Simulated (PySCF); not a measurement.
# From computed data to an observable: entropy of an ideal gas

B(H)(Cl)2(OH2) (BCl2H3O), SMILES ClBCl.O (of its parts, which are bonded in the computed structure), neutral, multiplicity 1.

Geometry: PBE-D3(BJ)/def2-SVP.

PBE-D3(BJ)/def2-SVP in PySCF gives the harmonic wavenumbers 218, 227, 253, 347, 538, 610, 631, 798, 877, 995, 1060, 1533, 2597, 3496, 3579 cm⁻¹ and the rotational temperatures 0.2982, 0.1345, 0.0994 K. The molar mass is 100.73 g/mol, the symmetry number 1, the spin multiplicity 1.

### Question
Work out the entropy at 298.15 K and 1 atm in the rigid-rotor, harmonic-oscillator model.

### Answer

Translation (Sackur–Tetrode at 1 atm): S = R[1.5 ln M + 2.5 ln T − 1.16487] = 166.3 J/(mol K).
Rotation: q = (√π/σ) T^1.5/√(θA θB θC) = 145000, S = R[ln q + 3/2] = 111.3 J/(mol K).
Vibration: with u = 1.4388 ν/T, each mode gives R[u/(e^u − 1) − ln(1 − e^−u)]:
```csv
ν (cm⁻¹),modes,u,S (J/(mol K))
218,1,1.05,8.27
227,1,1.10,7.96
253,1,1.22,7.15
347,1,1.67,4.94
538,1,2.60,2.38
610,1,2.94,1.81
631,1,3.05,1.67
798,1,3.85,0.87
877,1,4.23,0.64
995,1,4.80,0.40
1060,1,5.12,0.31
1533,1,7.40,0.04
```
The stiffer modes add less than 0.005 each. Sum 36.4 J/(mol K).
Spin: R ln 1 = 0.0 J/(mol K).
Total 314.0 J/(mol K); the program's own thermochemistry gives 314.0. Translation makes up 53 % and vibration 12 %. Anharmonicity, hindered rotation and orbital degeneracy are left out.
